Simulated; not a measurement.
Minus the highest occupied eigenvalue as an estimate of the ionisation energy, Ac40+ to Ac59+. The LB94 potential has the -1/r tail that LDA and GGA lack but no energy functional. Method: non-relativistic Kohn-Sham, LB94 model potential, spin-polarised, spherical densities, point nucleus; open shells are filled with parallel spins first (spin-orbit coupling, left out, can overturn this in heavy ions); relativity is left out, which matters for an element this heavy; computed with a radial shooting solver on a logarithmic mesh with Libxc functionals.

| species | configuration | HOMO | -e(HOMO) (eV) | <r> (bohr) | IE, NIST (eV) | kind |
|---|---|---|---|---|---|---|
| Ac40+ | [Kr] 4d10 4f3 | 4f up | 1821.5 | 0.318 | 1820 | theory |
| Ac41+ | [Kr] 4d10 4f2 | 4f up | 1892.0 | 0.315 | 1900 | theory |
| Ac42+ | [Kr] 4d10 4f1 | 4f up | 1963.4 | 0.312 | 1970 | theory |
| Ac43+ | [Kr] 4d10 | 4d | 2304.2 | 0.339 | 2298 | theory |
| Ac44+ | [Kr] 4d9 | 4d down | 2370.9 | 0.337 | 2362 | theory |
| Ac45+ | [Kr] 4d8 | 4d down | 2438.1 | 0.335 | 2430 | theory |
| Ac46+ | [Kr] 4d7 | 4d down | 2505.9 | 0.333 | 2503 | theory |
| Ac47+ | [Kr] 4d6 | 4d down | 2574.2 | 0.330 | 2572 | theory |
| Ac48+ | [Kr] 4d5 | 4d up | 2653.5 | 0.329 | 2639 | theory |
| Ac49+ | [Kr] 4d4 | 4d up | 2723.3 | 0.327 | 2762 | theory |
| Ac50+ | [Kr] 4d3 | 4d up | 2793.6 | 0.325 | 2833 | theory |
| Ac51+ | [Kr] 4d2 | 4d up | 2864.5 | 0.323 | 2908 | theory |
| Ac52+ | [Kr] 4d1 | 4d up | 2935.9 | 0.321 | 2980 | theory |
| Ac53+ | [Kr] | 4p | 3206.1 | 0.334 | 3264 | theory |
| Ac54+ | [Ar] 3d10 4s2 4p5 | 4p down | 3275.5 | 0.332 | 3334 | theory |
| Ac55+ | [Ar] 3d10 4s2 4p4 | 4p down | 3345.4 | 0.330 | 3409 | theory |
| Ac56+ | [Ar] 3d10 4s2 4p3 | 4p up | 3422.4 | 0.330 | 3479 | theory |
| Ac57+ | [Ar] 3d10 4s2 4p2 | 4p up | 3493.1 | 0.328 | 3811 | theory |
| Ac58+ | [Ar] 3d10 4s2 4p1 | 4p up | 3564.2 | 0.326 | 3893 | theory |
| Ac59+ | [Ar] 3d10 4s2 | 4s | 3744.6 | 0.330 | 4093 | theory |

Reference values: NIST Atomic Spectra Database (exp. = measured, semi-emp. = semi-empirical, theory = theoretical value adopted there). Relativity is left out here, which matters for elements this heavy. Open shells are spherical and high-spin; term and fine-structure splittings are not resolved. For the highly charged ions the gap to NIST does not measure LB94 alone. Relativity, which these runs lack, binds the s electron of Ac59+ more strongly by about 200 eV (Dirac minus Schroedinger energy of a one-electron ion with the same level; inner penetration adds to it), while NIST minus -e(HOMO) is 348.37 eV. Steps in the NIST column where removal passes from j = l + 1/2 to j = l - 1/2 have no counterpart in these runs.

Run times: 20 timed runs behind this took 0.12 to 0.16 s of wall time each (median 0.14 s), on one thread (processor not recorded).
